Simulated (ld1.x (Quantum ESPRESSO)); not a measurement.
## Building the PAW potential for lanthanum (La) (LDA (PZ), scalar-relativistic).

ld1.x (Quantum ESPRESSO) 7.5 input, shortened:

```
&input
   title='La', zed=57., rel=1, dft='PZ', iswitch=3,
   config='[Xe] 4f0 5d1 6s1.75 6p0.25'
 /
 &inputp
   pseudotype=3, lpaw=.true., tm=.true., lloc=-1, rcloc=2.15,
   nlcc=.true., new_core_ps=.true., rcore=0.40,
   which_augfun='PSQ', rmatch_augfun_nc=.true.
 /
8
5S  1  0   2.00   0.00  2.25  2.50  0.0
6S  2  0   1.75   0.00  2.25  2.50  0.0
5P  2  1   6.00   0.00  2.35  2.55  0.0
6P  3  1   0.25   0.00  2.35  2.55  0.0
5D  3  2   1.00   0.00  1.90  2.45  0.0
5D  3  2   0.00   3.30  1.90  2.45  0.0
4F  4  3   0.00   0.00  0.65  0.85  0.0
4F  4  3   0.00   1.70  0.65  0.85  0.0
 &test
   configts(1)='4f0 5s2 5p6 5d1 6s1.75 6p0.25'
 /
```

All-electron outer shells of the reference configuration (LDA (PZ), scalar-relativistic, ld1.x):

```
shell  level (eV)  outermost node (bohr)  outermost maximum (bohr)
   4p     -199.89                   0.34                      0.63
   4d     -104.12                   0.32                      0.68
   5s      -39.35                   0.77                      1.41
   5p      -22.76                   0.83                      1.58
   4f       -4.87                      –                      0.75
   6s       -3.99                   1.86                      3.74
   5d       -3.44                   0.95                      2.24
   6p       -1.56                   2.20                      4.93
```

Question: Does this generation succeed?

Answer: No. ld1.x (Quantum ESPRESSO) 7.5 stopped with "new_paw_hamiltonian: negative rho": the spherical valence density built from the smooth waves and the augmentation charge turned negative at some radius.

Timing: the run behind this lasted 0.18 s of wall time on one thread (processor not recorded).
